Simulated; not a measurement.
Reactions of CH2F2OSi (`F[Si]1(F)CO1`).

Program: an electronic-structure code. Geometries: PBE0-D4/def2-TZVP. ΔE: electronic, gas phase. CCSD(T)/CBS adds triple-zeta CCSD(T) − MP2 to the extrapolated MP2 energy (def2 sets, frozen cores). Elements past krypton have def2 core potentials. For Ge, In, Sb, Se, Sn, Ti outer-core shells are correlated without core-valence functions, which leaves a few kJ/mol of doubt a bond. Scalar relativity is left out up to krypton. Each species was taken in one conformer, which may not be the lowest.

Q: Order these by ΔE at CCSD(T)/CBS, lowest first. (Best estimate.)
A. `F[Si]1(F)CO1` + `C#[C][AlH][OH]` → `O[Si]1(F)CO1` + `C#[C][AlH][F]`
B. `F[Si]1(F)CO1` + `[CH3][GeH]([F])[SeH]` → `F[Si]1([SeH])CO1` + `[CH3][GeH]([F])[F]`
C. `F[Si]1(F)CO1` + `F[CH2][InH2]` → `F[SiH]1CO1` + `F[CH](F)[InH2]`
D. `F[Si]1(F)CO1` + `Cl[SiH2][SbH2]` → `F[Si]1(Cl)CO1` + `F[SiH2][SbH2]`
E. `F[Si]1(F)CO1` + `C=C([SeH])B[SiH3]` → `F[Si]1([SeH])CO1` + `C=C(F)B[SiH3]`
F. `F[Si]1(F)CO1` + `[NH2][Ti]([NH2])([OH])[OH]` → `N[Si]1(F)CO1` + `[NH2][Ti]([OH])([OH])[F]`
G. `F[Si]1(F)CO1` + `NC[O][ZnH]` → `N[Si]1(F)CO1` + `FC[O][ZnH]`
H. `F[Si]1(F)CO1` + `[F][Sn]([Cl])([Cl])[Cl]` → `F[Si]1(Cl)CO1` + `[F][Sn]([F])([Cl])[Cl]`

A: F (-38.3 kJ/mol), A (-18.3 kJ/mol), D (+15.0 kJ/mol), G (+43.0 kJ/mol), B (+63.6 kJ/mol), H (+82.6 kJ/mol), E (+109.0 kJ/mol), C (+200.6 kJ/mol).

Largest T1 diagnostic: 0.024, for `[NH2][Ti]([NH2])([OH])[OH]`.

Wall times of runs on species here (5 to 12 atoms): PBE0-D4/def2-TZVP relaxation (22 runs), 10 s to 4.3 min each; PBE0-D4/def2-TZVP vibrational analysis (19 runs), 30 s to 4.6 min each. They ran on 2 to 4 threads of various AMD EPYC, Arm Neoverse and Intel Xeon processors (where recorded). Some hosts were shared with other jobs. The program was a development build.
